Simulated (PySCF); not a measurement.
A PySCF script (with the pyscf-properties extension) for the NMR shieldings of `C#Cc1cc(Br)ccc1[O-]`, [C₈H₄BrO]-, on a GFN2-xTB geometry:

```python
import basis_set_exchange as bse
import numpy as np
from pyscf import gto, dft
from pyscf.prop import nmr

atoms = """
C     3.304770    0.607151   -0.030571
C     2.127506    0.357479   -0.018020
C     0.747109    0.080284   -0.003552
C    -0.144588    1.137542   -0.098337
C    -1.502104    0.897934   -0.086814
Br   -2.729147    2.381183   -0.220259
C    -2.004731   -0.392417    0.019807
C    -1.134789   -1.444574    0.114426
C     0.294872   -1.295418    0.107643
O     1.068353   -2.272313    0.190989
H     4.336104    0.802030   -0.041851
H     0.233793    2.149725   -0.181658
H    -3.076330   -0.556371    0.027078
H    -1.521495   -2.452708    0.198953
"""
names = dict.fromkeys(["C", "Br", "O", "H"], "pcSseg-1")
basis = {el: gto.basis.parse(bse.get_basis(n, elements=[el], fmt="nwchem")) for el, n in names.items()}
mol = gto.M(atom=atoms, basis=basis, charge=-1, verbose=0)
mf = dft.RKS(mol, xc="PBE0")
mf.grids.level = 2
mf.grids.alignment = dft.numint.BLKSIZE   # the property module wants whole blocks of grid points
mf.conv_tol = 1e-9
mf.kernel()

calc = nmr.RKS(mf)   # GIAO
C = mf.mo_coeff
Co = C[:, mf.mo_occ > 0]
resp = mf.gen_response(singlet=True, hermi=2)
def vind(x):   # induced exchange potential for any number of trial vectors
    d = np.einsum("pi,xij,qj->xpq", C, 2 * x.reshape(-1, C.shape[1], Co.shape[1]), Co, optimize=True)
    return np.einsum("xpq,pi,qj->xij", resp(d - d.transpose(0, 2, 1)), C, Co, optimize=True).ravel()
mo1, _ = nmr.rhf.solve_mo1(calc, with_cphf=vind)
sigma = calc.kernel(mo1)
for i, s in enumerate(sigma):   # ppm
    print("%2d %-2s %9.2f" % (i, mol.atom_pure_symbol(i), np.trace(s) / 3))
```

Task: Give the expected output.

Result: 
```
 0 C     109.25
 1 C      89.61
 2 C      74.16
 3 C      44.64
 4 C      84.36
 5 Br   2185.96
 6 C      50.78
 7 C      59.28
 8 C       7.11
 9 O     -54.44
10 H      29.43
11 H      24.72
12 H      25.12
13 H      25.73
```

These numbers come from an equivalent density-fitted implementation of the same equations, which agrees with the script to about 0.01 ppm for H and up to a few tenths of a ppm for heavy atoms, so last digits may differ.

Relativistic effects, spin–orbit coupling among them, are left out; they matter for Br and for the light atoms bonded to it.

Size and cost of the density-fitted run: 214 basis functions, 48 s wall time on 1 thread of an Arm Neoverse V1, shared host; peak memory 1 GiB.
